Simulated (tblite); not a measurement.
Parent: `[CH3:1][CH2:2][Si@H:3]1[CH:4]=[CH:5][C:6]1=[O:7]` with C1–C2–Si3–C4 -162°, C5H8OSi.

Structures optimised with GFN2-xTB, isolated species. One conformer each, not checked by frequencies here.

| coordinate of the parent | value |
| --- | --- |
| C1–C2 | 1.527 Å |
| C2–Si3 | 1.901 Å |
| Si3–C4 | 1.906 Å |
| C4=C5 | 1.344 Å |
| C5–C6 | 1.478 Å |
| C6=O7 | 1.205 Å |
| Si3–C6 | 1.955 Å |
| C1–C2–Si3 | 112.3° |
| C2–Si3–C4 | 117.3° |
| C2–Si3–C6 | 119.1° |
| C4–Si3–C6 | 69.9° |
| Si3–C4–C5 | 96.7° |
| C4–C5–C6 | 103.1° |
| C5–C6–O7 | 130.5° |
| Si3–C6–C5 | 90.3° |
| Si3–C6–O7 | 139.1° |

Problem. How does the shared frame change in `[CH3:1][CH2:2][Si@H:3]1[C:4](=[O:5])[CH:6]=[C:7]1[N:8]([CH3:9])[CH3:10]` with C1–C2–Si3–C4 -36°, C7H13NOSi? Atoms pair as C1 = C1, C2 = C2, Si3 = Si3, C4 = C7, C5 = C6, C6 = C4, O7 = O5 (parent first).

Solution. 
| parent | relative | value in the relative | change |
| --- | --- | --- | --- |
| C1–C2 | C1–C2 | 1.526 Å | -0.001 |
| C2–Si3 | C2–Si3 | 1.905 Å | +0.004 |
| Si3–C4 | Si3–C7 | 1.918 Å | +0.012 |
| C4=C5 | C7=C6 | 1.375 Å | +0.031 |
| C5–C6 | C6–C4 | 1.440 Å | -0.038 |
| C6=O7 | C4=O5 | 1.214 Å | +0.009 |
| Si3–C6 | Si3–C4 | 1.945 Å | -0.010 |
| C1–C2–Si3 | C1–C2–Si3 | 112.6° | +0.3 |
| C2–Si3–C4 | C2–Si3–C7 | 114.7° | -2.6 |
| C2–Si3–C6 | C2–Si3–C4 | 120.6° | +1.5 |
| C4–Si3–C6 | C7–Si3–C4 | 69.9° | 0.0 |
| Si3–C4–C5 | Si3–C7–C6 | 94.9° | -1.8 |
| C4–C5–C6 | C7–C6–C4 | 103.6° | +0.5 |
| C5–C6–O7 | C6–C4–O5 | 131.6° | +1.1 |
| Si3–C6–C5 | Si3–C4–C6 | 91.6° | +1.3 |
| Si3–C6–O7 | Si3–C4–O5 | 136.7° | -2.4 |

Of the parent's bonds, C5–C6 changes most (-0.038 Å). Bonds of the relative outside the shared frame: C7–N8 1.333, N8–C9 1.438, N8–C10 1.443 Å. Point group C1 → C1.

All values are computed, not measured.

Cost: of two timed runs behind this (GFN2-xTB geometry optimisation; inputs of 15 to 23 atoms), the shorter needed 0.54 s of wall time and the longer 1.4 s, on one thread of Arm Neoverse V1 or Arm Neoverse V2. The hosts were shared, so the times are rough.
